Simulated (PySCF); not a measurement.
Isomers of C7H12BN and their computed core-level spectra.

The calculation used delta-SCF UKS SCAN, pcX-2 on the ionised atom, pcseg-1 elsewhere, spin-free X2C (PySCF 2.14.0). Geometries: PBE0-D3(BJ)/def2-SVP; isolated species, one conformer each.

Line lists (1s up to Mg, 2p3/2 beyond; areas count atoms within a level, one atom standing for each set equivalent by bonding):
1. B 1s: 196.37 eV; C 1s: 290.39 (area 1), 290.40 (area 1), 290.62 (area 1), 290.63 (area 1), 290.66 (area 1), 290.72 (area 1), 291.56 (area 1) eV; N 1s: 404.95 eV
2. B 1s: 195.50 eV; C 1s: 289.53 (area 1), 289.93 (area 1), 289.97 (area 2), 290.02 (area 1), 290.05 (area 2) eV; N 1s: 404.98 eV
3. B 1s: 196.50 eV; C 1s: 290.41 (area 2), 290.62 (area 1), 290.63 (area 2), 290.65 (area 1), 291.60 (area 1) eV; N 1s: 404.98 eV

Structures:
A. `C[C@@H]1CCCCB1C#N`
B. `C#CB(N)C1CCCC1`
C. `CC1CCB(C#N)CC1`

Which list belongs to which compound?

- 1 = A: no other candidate has these counts of sites. B 1s: 196.37 three-coordinate boron; C 1s: 290.39 sp3 carbon bound to boron, 290.40 sp3 carbon bound to boron, 290.62 ring CH2 carbon, 290.63 methyl carbon, 290.66 ring CH2 carbon, 290.72 ring CH2 carbon, 291.56 cyano carbon; N 1s: 404.95 cyano nitrogen.
- 2 = B: another candidate has the same counts of sites, so positions decide. B 1s: 195.50 three-coordinate boron; C 1s: 289.53 sp3 carbon bound to boron, 289.93 alkyne carbon, 289.97 ring CH2 carbon (×2), 290.02 terminal alkyne carbon, 290.05 ring CH2 carbon (×2); N 1s: 404.98 boron-bound nitrogen.
- 3 = C: another candidate has the same counts of sites, so positions decide. B 1s: 196.50 three-coordinate boron; C 1s: 290.41 sp3 carbon bound to boron (×2), 290.62 methyl carbon, 290.63 ring CH2 carbon (×2), 290.65 sp3 CH carbon, 291.60 cyano carbon; N 1s: 404.98 cyano nitrogen.

1 of these hole states is spin-contaminated (⟨S²⟩ 0.87, against 0.75; counted from 0.85) and less certain.

Timing: 3 timed runs behind this (inputs of 21 atoms) needed 2.6 to 5.1 min of wall time each, on one thread of Arm Neoverse N1 or Intel Xeon 6975P-C. The hosts were shared, so the times are rough.
